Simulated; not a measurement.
MgC4⁺ (the lowest doublet isomer of a short search) was relaxed with PBE0-D4 (def2-SVP) in these states: charge +1 doublet, charge +1 quartet. The geometries follow in no particular order.

A:

```xyz
5

Mg    0.8963   -2.6147   -1.3616
C    -0.7778    2.2720    1.1818
C     0.3317   -0.9695   -0.5040
C    -0.0269    0.0773    0.0408
C    -0.4232    1.2348    0.6430
```

B:

```csv
atom,x (Å),y (Å),z (Å)
Mg1,-1.052,3.069,-0.797
C2,0.866,-2.527,0.656
C3,-0.344,1.002,-0.260
C4,0.055,-0.161,0.042
C5,0.474,-1.383,0.359
```

Problem. Judge from the bond lengths which geometry belongs to which state (an estimate).

Solution. A is the charge +1 doublet (Mg1–C3 1.939 Å, C4–C5 1.364 Å, C3–C4 1.233 Å); B is the charge +1 quartet (Mg1–C3 2.250 Å, C4–C5 1.331 Å, C3–C4 1.266 Å).

Time and hardware: of two timed runs behind this (PBE0-D4/def2-SVP relaxation), the shorter took 8 s of wall time and the longer 64 s, on 4 threads of Arm Neoverse V1. Shared hosts; development build.
